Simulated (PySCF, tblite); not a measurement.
Isomers of C7H11NOSi. Method: GFN2-xTB as coded in tblite; computed harmonic values from a numerical Hessian at the method's own geometry, unscaled. Errors from tens to a few hundred cm⁻¹ against measured bands are possible. Modes of hydrogen on silicon can be 10 to 20 % off. One conformer each.

Electronic energies: PBE0/pcSseg-1 single points on the GFN2-xTB geometries (PySCF, gas phase).

| SMILES | electronic energy, lowest = 0 (kJ/mol) |
| --- | --- |
| CC[Si@H]1C(=O)C=C1/C=N/C | 105.9 |
| C=C[C@@](C=O)(C[SiH3])CC#N | 129.4 |
| C=C(C)[SiH2]O/C(C#N)=C/C | 47.7 |
| C=C/C([SiH2]C)=C(/C#N)OC | 142.4 |
| CCC1=CC(NC=O)=C[SiH2]1 | 0.0 |
| C=CC[SiH2]O/C(C#N)=C\C | 47.9 |
| N#CCC[SiH2]O[C@]12C[C@H]1C2 | 145.9 |

How do GFN2-xTB zero-point energies change the relative energies?

```csv
SMILES,ZPE (kJ/mol),of it from modes above 1550 cm⁻¹,electronic (kJ/mol),"with ZPE, lowest = 0 (kJ/mol)",lowest mode (cm⁻¹),rings
CCC1=CC(NC=O)=C[SiH2]1,422.7,220.2,0.0,0.0,40,1
C=C(C)[SiH2]O/C(C#N)=C/C,414.7,224.5,47.7,39.7,29,0
C=CC[SiH2]O/C(C#N)=C\C,414.6,225.5,47.9,39.9,17,0
CC[Si@H]1C(=O)C=C1/C=N/C,422.4,221.6,105.9,105.6,49,1
C=C[C@@](C=O)(C[SiH3])CC#N,407.3,219.5,129.4,114.1,39,0
C=C/C([SiH2]C)=C(/C#N)OC,411.3,214.3,142.4,131.0,23,0
N#CCC[SiH2]O[C@]12C[C@H]1C2,420.6,213.5,145.9,143.8,24,2
```

The zero-point energies span 15.4 kJ/mol, from `C=C[C@@](C=O)(C[SiH3])CC#N` to `CCC1=CC(NC=O)=C[SiH2]1`. The order is unchanged.

And how do the electronic energies of GFN2-xTB itself compare?

`CCC1=CC(NC=O)=C[SiH2]1` 9.5; `C=C(C)[SiH2]O/C(C#N)=C/C` 0.0; `C=CC[SiH2]O/C(C#N)=C\C` 6.0; `CC[Si@H]1C(=O)C=C1/C=N/C` 165.5; `C=C[C@@](C=O)(C[SiH3])CC#N` 139.1; `C=C/C([SiH2]C)=C(/C#N)OC` 162.5; `N#CCC[SiH2]O[C@]12C[C@H]1C2` 56.9 kJ/mol, lowest = 0. Against the energies above, taken from the same isomer `CCC1=CC(NC=O)=C[SiH2]1`, the largest difference is 98.5 kJ/mol.

What do entropy and thermal enthalpy add at 298.15 K and 1 bar (rigid rotor, harmonic oscillator, one conformer each)?

```tsv
SMILES	point group	symmetry number	S (J/(mol K))	H − H(0) (kJ/mol)	ZPE + H − H(0) − TS (kJ/mol)
CCC1=CC(NC=O)=C[SiH2]1	Cs	1	439.6	32.44	324.0
C=C(C)[SiH2]O/C(C#N)=C/C	C1	1	486.6	37.25	306.9
CC[Si@H]1C(=O)C=C1/C=N/C	C1	1	464.9	35.16	319.0
C=C[C@@](C=O)(C[SiH3])CC#N	C1	1	468.9	35.77	303.3
```

Not tabulated: `C=CC[SiH2]O/C(C#N)=C\C` (lowest mode only 17 cm⁻¹); `C=C/C([SiH2]C)=C(/C#N)OC` (lowest mode only 23 cm⁻¹); `N#CCC[SiH2]O[C@]12C[C@H]1C2` (lowest mode only 24 cm⁻¹).

Wall time of the runs with 21 atoms in the input: PBE0/pcSseg-1 NMR shielding in PySCF (7 runs), 47 s to 2.1 min each. They ran on one thread of various Arm Neoverse processors. The times give a sense of scale. The hosts were shared, so the times are rough.
